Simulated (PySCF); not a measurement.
Conformers of C3H8O2 (SMILES COCOC), B3LYP-D3(BJ)/def2-TZVP minima.

A (charge 0, multiplicity 1):
```xyz
13

C      2.3271     0.0327    -0.0114
O      1.1833    -0.3307    -0.7545
C     -0.0014     0.0074    -0.1054
O     -1.0366    -0.4042    -0.9410
C     -2.3096    -0.1204    -0.4012
H      2.3698     1.1161     0.1592
H      2.3547    -0.4757     0.9609
H      3.1946    -0.2691    -0.5944
H     -0.0521     1.0999     0.0669
H     -0.0669    -0.5029     0.8749
H     -2.4510     0.9569    -0.2463
H     -3.0461    -0.4753    -1.1189
H     -2.4657    -0.6347     0.5558
```

B (charge 0, multiplicity 1):
```xyz
13

C      1.87810     0.09140     0.21015
O      0.82722    -0.40843    -0.60316
C     -0.20657    -1.01188     0.12464
O     -0.93488    -0.11906     0.92150
C     -1.69168     0.82177     0.17470
H      2.31707    -0.70997     0.81658
H      1.52829     0.88435     0.87585
H      2.63660     0.48882    -0.46146
H      0.18995    -1.76134     0.81815
H     -0.85206    -1.48200    -0.62515
H     -2.39820     0.31298    -0.49211
H     -1.04765     1.47015    -0.42459
H     -2.24619     1.42321     0.89241
```

C (charge 0, multiplicity 1):
```xyz
13

C     -2.108     0.028    -0.275
O     -1.175    -0.856    -0.880
C      0.101    -0.767    -0.361
O      0.672     0.482    -0.691
C      1.948     0.663    -0.116
H     -3.084    -0.213    -0.691
H     -2.133    -0.118     0.812
H     -1.864     1.070    -0.490
H      0.682    -1.582    -0.807
H      0.093    -0.878     0.739
H      2.661    -0.092    -0.471
H      1.907     0.615     0.980
H      2.299     1.648    -0.415
```

Codes used: PySCF for STO-3G rows. Values without a source in brackets are computed.

Q: Order them by electronic energy (lowest first) at the level HF/STO-3G.

A: B (0.00 kcal/mol), C (2.62 kcal/mol), A (4.67 kcal/mol)
